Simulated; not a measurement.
Si₃C₆F₆⁺, a cluster, relaxed as a doublet with UKS r2SCAN-D4/def2-SVP, starting from the r2SCAN-D4/def2-SVP geometry of the neutral singlet. Force threshold 0.03 eV/Å.

Start:

```xyz
15

F    -2.2021   -3.1045   -0.5103
Si   -1.6151   -2.0555    0.5490
F    -2.1707   -2.4603    1.9962
C    -2.0450   -0.3442    0.1144
C    -1.8908    0.8386   -0.1920
Si   -1.0348    2.3884   -0.6009
F    -1.4165    2.9112   -2.0665
F    -1.3848    3.5550    0.4401
C     0.7089    1.8884   -0.4943
C     1.6896    1.1642   -0.3198
Si    2.6500   -0.3329    0.0519
F     3.5698   -0.7726   -1.1841
F     3.6045   -0.1287    1.3225
C     1.3363   -1.5443    0.3810
C     0.2009   -2.0028    0.5127
```

```
        step  energy (eV)  largest force component (eV/Å)  SCF passes
           1  -46114.1373                           2.055          65
           2  -46114.3864                           1.142          39
           3  -46114.5002                           0.294          35
           4  -46114.5107                           0.088          30
           5  -46114.5134                           0.064          30
           6  -46114.5149                           0.028          30
7 (rejected)  -46114.5148                           0.046          33
           8  -46114.5149                           0.028          30
```

Force components are those of the run's own axes.

End:

```xyz
15

F    -2.185   -3.176   -0.513
Si   -1.738   -2.105    0.563
F    -2.152   -2.522    2.033
C    -2.119   -0.386    0.126
C    -1.873    0.791   -0.179
Si   -1.031    2.380   -0.599
F    -1.390    2.843   -2.072
F    -1.357    3.498    0.478
C     0.732    1.842   -0.483
C     1.772    1.185   -0.327
Si    2.773   -0.284    0.037
F     3.607   -0.836   -1.189
F     3.640   -0.182    1.357
C     1.240   -1.289    0.316
C     0.080   -1.757    0.451
```

By distances, no bond broke or formed. The bond that changes most is Si2–C15, from 1.82 to 1.85 Å (atoms count from 1).

The force fell under the threshold at step 6, but the optimiser went on. No frequencies were taken in this run, so the end may be a saddle point.

Run time 84 s (4 threads of Arm Neoverse V1 on a shared host).
